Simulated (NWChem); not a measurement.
```csv
,SMILES,formula,geometry optimised at
A,O[Si](Cl)(Cl)I,SiHOICl2,PBE0/def2-SVP
B,O[SiH](Cl)Cl,SiH2OCl2,PBE0/def2-SVP
C,[Cl][GaH][Cl],GaHCl2,PBE0/def2-SVP
D,Cl[Si](Cl)(Br)O,SiHOBrCl2,PBE0/def2-SVP
```

Q: Rank by lowest singlet excitation energy, lowest first, as NWChem gives it at PBE/def2-SVPD, TDA; def2 core potentials past Kr. Flexible species stand in one conformer each, which need not be the lowest.

A: A (4.99 eV), C (5.26 eV), D (6.00 eV), B (7.02 eV)
